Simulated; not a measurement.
Species: Ac. Configuration: [Rn] 5f3 (not the ground configuration).

Calculated with a radial shooting solver on a logarithmic mesh with Libxc functionals: scalar-relativistic Kohn-Sham, SCAN, spin-polarised, spherical densities, finite nucleus; open shells are filled with parallel spins first (spin-orbit coupling, left out, can overturn this in heavy ions); meta-GGA in the generalised Kohn-Sham scheme; Fermi nuclear charge, rms radius 5.6697 fm.

Energy parts (hartree):
part                       energy
total                 -25694.9569
kinetic                29797.1000
electron-nucleus      -64686.3971
Hartree                 9640.8047
exchange-correlation    -446.4645

Orbitals (lengths in bohr, moments of r in powers of bohr):
| orbital | occ. | eigenvalue (hartree) | <r> |
|---|---|---|---|
| 1s up | 1 | -3936.128 | 0.01433 |
| 1s down | 1 | -3936.128 | 0.01433 |
| 2s up | 1 | -727.8924 | 0.06018 |
| 2s down | 1 | -727.8924 | 0.06018 |
| 2p up | 3 | -611.3940 | 0.05562 |
| 2p down | 3 | -611.3940 | 0.05562 |
| 3s up | 1 | -182.0241 | 0.1552 |
| 3s down | 1 | -182.0220 | 0.1552 |
| 3p up | 3 | -149.2462 | 0.1587 |
| 3p down | 3 | -149.2438 | 0.1587 |
| 3d up | 5 | -119.2014 | 0.1443 |
| 3d down | 5 | -119.1995 | 0.1443 |
| 4s up | 1 | -45.46316 | 0.3376 |
| 4s down | 1 | -45.46134 | 0.3376 |
| 4p up | 3 | -34.69823 | 0.3621 |
| 4p down | 3 | -34.69646 | 0.3621 |
| 4d up | 5 | -23.29706 | 0.3772 |
| 4d down | 5 | -23.29497 | 0.3772 |
| 4f up | 7 | -11.07707 | 0.3788 |
| 4f down | 7 | -11.07378 | 0.3788 |
| 5s up | 1 | -9.71263 | 0.7159 |
| 5s down | 1 | -9.70897 | 0.7157 |
| 5p up | 3 | -6.47811 | 0.8058 |
| 5p down | 3 | -6.47035 | 0.8052 |
| 5d up | 5 | -2.93237 | 0.9651 |
| 5d down | 5 | -2.91418 | 0.9639 |
| 5f up | 3 | -0.01448 | 5.932 |
| 6s up | 1 | -1.50490 | 1.625 |
| 6s down | 1 | -1.49607 | 1.637 |
| 6p up | 3 | -0.77344 | 2.025 |
| 6p down | 3 | -0.76175 | 2.013 |

The highest occupied level is 5f up at -0.394 eV. Spin moment in Bohr magnetons: 3. Summed over all electrons, <r^2> = 239.8 bohr^2, which gives a Langevin (diamagnetic) susceptibility term of -190 x 10^-6 cm^3/mol. The electron density at the nucleus is 5.307e+06 e/bohr^3 (large components only).

The run behind this took 0.88 s on one thread of Arm Neoverse N1. The host was shared with other jobs, which can slow a run.
